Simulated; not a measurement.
Consider the ligand exchange at the Si–C bond: `BC[SiH3]` + `C[SiH2][AlH][OH]` → `C[SiH2][AlH][O][SiH3]` + `BC`.

Computed with an electronic-structure code on PBE0-D4/def2-TZVP structures; ΔE is electronic, products minus reactants. CCSD(T)/CBS adds triple-zeta CCSD(T) − MP2 to the extrapolated MP2 energy (def2 sets, frozen cores). This one scheme is used for every species. DFT in def2-TZVPP. Each species was taken in one conformer, which may not be the lowest.

```csv
level,ΔE (kJ/mol),difference from CCSD(T)/CBS
PBE-D4,-78.5,15.2
PBE0-D4,-85.6,8.1
ωB97X-V,-94.6,-0.9
r2SCAN,-90.7,3.0
PBE0,-84.6,9.1
HF/def2-TZVPP,-120.7,-27.0
SCS-MP2/def2-TZVPP,-99.9,-6.2
CCSD/def2-TZVPP,-97.8,-4.1
HF/CBS(def2),-122.8,-29.1
MP2/CBS(def2),-93.7,0.0
CCSD(T)/CBS,-93.7,0
```

Largest T1 diagnostic among the species: 0.012.

From PBE to PBE0 (25 % exact exchange), in def2-TZVPP and without D4, ΔE moves by −6.8 kJ/mol. In def2-TZVPP, CCSD(T) changes the Hartree–Fock value by +26.8 kJ/mol (the triples alone add +3.9 kJ/mol) and MP2 changes it by +26.8 kJ/mol.

CCSD(T)/CBS has its own doubt, a few kJ/mol and more with outer-core shells, so smaller differences from it don't rank the levels.

Wall times of runs on species here (7 to 14 atoms): PBE-D4/def2-TZVPP single point (4 runs), 1.5 to 2.8 s each; CCSD(T)/def2-TZVPP single point (4 runs), 7 s to 7.1 min each. They ran on 2 to 4 threads of Arm Neoverse V1 or Intel Xeon Platinum 8488C (where recorded). Some hosts were shared, and the program was a development build.
